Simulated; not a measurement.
A set of 12 reactions (redistribution), with CCSD(T)/CBS values in kJ/mol:

```
                                                                                                       reaction      ΔE
                                           `[OH][Mg][SH]` + `CN(C)[Si]N(C)C` → `C[N](C)[Mg][SH]` + `CN(C)[Si]O`    30.4
                                            `C=C[Se][SiH2]C` + `CC[Te]B(O)O` → `C[SiH2][Te]B(O)O` + `C=C[Se]CC`    -1.9
          `[CH3][Ta](=[O])([F])[F]` + `C[CH2][Al]([OH])[F]` → `[O]=[Ta]([F])([F])[F]` + `C[CH2][Al]([CH3])[OH]`    30.2
                                          `C[SiH2][Se]C` + `B[O][AlH][CH3]` → `B[Se]C` + `[CH3][AlH][O][SiH2]C`    -9.3
                     `[SiH3]OC[SiH2]Cl` + `C=[CH][AlH][CH2][SiH3]` → `[SiH3][CH2][AlH][SiH2]Cl` + `C=CCO[SiH3]`    23.1
                           `[OH][Ti]([OH])([F])[Cl]` + `N[SiH]1CN1` → `[NH2][Ti]([OH])([F])[Cl]` + `O[SiH]1CN1`     5.5
                              `N[Si](F)(F)F` + `O=C=[N][Al]([F])[F]` → `O=C=N[Si](F)(F)F` + `[NH2][Al]([F])[F]`    19.2
                                                      `FB(F)OP` + `O[SiH2][SiH3]` → `O[SiH2]B(F)F` + `[SiH3]OP`    48.6
                                        `B[BH][GeH3]` + `CO[SiH](O)[SiH3]` → `C[BH][GeH3]` + `BO[SiH](O)[SiH3]`  -231.3
                                                  `F[SiH]1BC1` + `C[Si](O)(F)F` → `O[SiH]1BC1` + `C[Si](F)(F)F`    -1.7
`[NH2][Mo](=[O])(=[O])[F]` + `[S]=[W](=[S])([Cl])[Cl]` → `[O]=[Mo](=[O])([F])[Cl]` + `[NH2][W](=[S])(=[S])[Cl]`   -13.5
                              `F[SiH]1[SiH2]S1` + `[NH2][AlH][AlH2]` → `[NH2][AlH][SiH]1[SiH2]S1` + `[F][AlH2]`   -94.1
```

Isolated molecules relaxed with PBE0-D4/def2-TZVP; ΔE leaves out vibrations. CCSD(T)/CBS adds triple-zeta CCSD(T) − MP2 to the extrapolated MP2 energy (def2 sets, frozen cores). This one scheme is used for every species. DFT in def2-TZVPP. B3LYP here is the variant with VWN-RPA as its local correlation; programs differ in this. def2 core potentials past Kr. For Ge, Mg, Mo, Se, Ta, Te, Ti, W outer-core shells are correlated without core-valence functions, which leaves a few kJ/mol of doubt a bond. Scalar relativity is left out up to krypton. One conformer a species, not always the lowest. Close contacts that the SMILES don't draw, and that count in the energies: Cl···Al 2.50 Å in `[SiH3][CH2][AlH][SiH2]Cl`.

Question: Give the mean, mean absolute and largest difference (level minus CCSD(T)/CBS, kJ/mol) for: r2SCAN-D4, PBE0-D4, B3LYP-D4, ωB97X-V, r2SCAN, PBE0, B3LYP, MP2/def2-TZVPP, SCS-MP2/def2-TZVPP, CCSD/def2-TZVPP, CCSD(T)/def2-TZVPP, HF/def2-QZVPP, MP2/def2-QZVPP, HF/CBS(def2). (An estimate is asked.)

Answer: Computed: 
| level | mean | mean absolute | largest |
| --- | --- | --- | --- |
| r2SCAN-D4 | 0.2 | 4.8 | -13.8 |
| PBE0-D4 | 0.9 | 6.2 | -14.5 |
| B3LYP-D4 | 1.2 | 3.4 | 9.2 |
| ωB97X-V | 0.6 | 4.4 | -14.3 |
| r2SCAN | 0.3 | 4.8 | -13.4 |
| PBE0 | 1.0 | 7.0 | 12.7 |
| B3LYP | 1.3 | 5.2 | -11.7 |
| MP2/def2-TZVPP | -1.5 | 3.2 | -8.7 |
| SCS-MP2/def2-TZVPP | -0.8 | 2.4 | 7.8 |
| CCSD/def2-TZVPP | 0.4 | 2.2 | 5.2 |
| CCSD(T)/def2-TZVPP | -0.3 | 1.7 | 3.3 |
| HF/def2-QZVPP | 2.7 | 7.1 | 23.7 |
| MP2/def2-QZVPP | -1.3 | 3.4 | -9.5 |
| HF/CBS(def2) | 2.7 | 7.1 | 23.8 |

The largest T1 diagnostic in the set is 0.024, for `[NH2][Mo](=[O])(=[O])[F]` (customary mark 0.02).

CCSD(T)/CBS is a level of theory with its own doubt, and the functionals carry their triple-zeta basis error, so these figures describe this set and don't rank the functionals.

Wall times of runs on species here (4 to 19 atoms): PBE0-D4/def2-TZVPP single point (48 runs), 0.3 to 15 s each on 2 to 4 threads, plus one NVIDIA H100 GPU for 5 of the runs; r2SCAN-D4/def2-TZVPP single point (48 runs), 0.75 to 19 s each on 2 to 4 threads, plus one NVIDIA H100 GPU for 5 of the runs; wB97X-V/def2-TZVPP single point (48 runs), 0.85 to 16 s each on 2 to 4 threads, plus one NVIDIA H100 GPU for 5 of the runs; CCSD(T)/def2-QZVPP single point (5 runs), 4.2 to 52 s each on 2 to 4 threads, plus one NVIDIA H100 GPU for 4 of the runs; PBE0-D4/def2-TZVP relaxation (48 runs), 1.4 s to 2.7 min each on 2 to 4 threads, plus one NVIDIA H100 GPU for 6 of the runs; PBE0-D4/def2-TZVP vibrational analysis (37 runs), 3 s to 4.1 min each on 2 to 4 threads, plus one NVIDIA H100 GPU for one of the runs. They ran on various AMD EPYC, Arm Neoverse and Intel Xeon processors (where recorded). Some hosts and some GPUs were shared, and the program was a development build.
